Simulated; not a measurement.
Reactions of GeH6O3Si (`[OH][GeH2][SiH](O)O`).

Program: an electronic-structure code. Geometries: PBE0-D4/def2-TZVP. ΔE: electronic, gas phase. CCSD(T)/CBS is the MP2 limit (def2-TZVPP, def2-QZVPP) plus CCSD(T) − MP2 in def2-TZVPP, frozen cores. This one scheme is used for every species. Functionals use def2-TZVPP. def2 core potentials past Kr. For Ge, Te outer-core shells are correlated without core-valence functions, which leaves a few kJ/mol of doubt a bond. Scalar relativity is left out up to krypton. One conformer a species, not always the lowest.

| reaction | CCSD/CBS(def2) (kJ/mol) | PBE-D4 (kJ/mol) | HF/CBS(def2) (kJ/mol) | B2PLYP (kJ/mol) | CCSD(T)/CBS(def2) (kJ/mol) |
| --- | --- | --- | --- | --- | --- |
| `[OH][GeH2][SiH](O)O` + `F[SiH2]C[TeH]` → `[OH][GeH2][TeH]` + `O[SiH](O)C[SiH2]F` | -121 | -116 | -136 | -123 | -119 |
| `[OH][GeH2][SiH](O)O` + `O[Si@H](F)N[Si@H](O)Cl` → `O[SiH](O)N[SiH](O)Cl` + `[OH][GeH2][SiH](O)F` | 11 | 11 | 9 | 12 | 11 |
| `[OH][GeH2][SiH](O)O` + `O[SiH3]` → `[OH][GeH2][O][SiH3]` + `O[SiH2]O` | -55 | -31 | -85 | -57 | -52 |
| `[OH][GeH2][SiH](O)O` + CH₃SH → `C[S][GeH2][OH]` + `O[SiH2]O` | -45 | -36 | -57 | -47 | -46 |
| `[OH][GeH2][SiH](O)O` + `O[Si](F)(F)F` → `O[SiH](O)O[Si](F)(F)F` + `[OH][GeH3]` | -136 | -106 | -170 | -134 | -132 |
| `[OH][GeH2][SiH](O)O` + `C#CN` → `N[SiH](O)O` + `C#[C][GeH2][OH]` | -148 | -102 | -159 | -138 | -146 |
| `[OH][GeH2][SiH](O)O` + `OC[SiH](O)F` → `[OH][GeH2][OH]` + `O[SiH](O)C[SiH](O)F` | -187 | -165 | -189 | -183 | -188 |

Largest T1 diagnostic: 0.012, for `C#CN`.

Wall times of runs on species here (6 to 14 atoms): PBE-D4/def2-TZVPP single point (21 runs), 0.4 to 14 s each on 2 to 4 threads, plus one NVIDIA H100 GPU for 5 of the runs; PBE0-D4/def2-TZVP vibrational analysis (13 runs), 7.5 s to 2.5 min each on 2 to 4 threads, plus one NVIDIA H100 GPU for one of the runs. They ran on various AMD EPYC, Arm Neoverse and Intel Xeon processors (where recorded). Some hosts and some GPUs were shared, so the times are rough. The program was a development build.
